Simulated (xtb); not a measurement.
xtb input:

```bash
xtb mol.xyz --gfn 1 --sp --chrg 0 --uhf 1
```
mol.xyz:
```
13

C     -1.50786671     0.27561986     0.32171197
C     -0.60756637    -0.99389850     0.24473001
C      0.56765462    -0.06248254     0.12437862
C     -0.29290237     1.14793440    -0.11540677
N      1.77998242    -0.34542982    -0.49913419
H     -1.84526354     0.49527743     1.33328089
H     -2.36519482     0.28883625    -0.34876381
H     -0.78966714    -1.58609173    -0.66378230
H     -0.63863539    -1.67466067     1.10034406
H     -0.09190223     2.04680438     0.47460129
H     -0.34453028     1.44383475    -1.17324687
H      2.21042858    -1.21136880    -0.20398005
H      2.44897288     0.41233787    -0.47699691
```

Task: What final total energy does it print?

Result: -15.89694 Eh (GFN1-xTB).
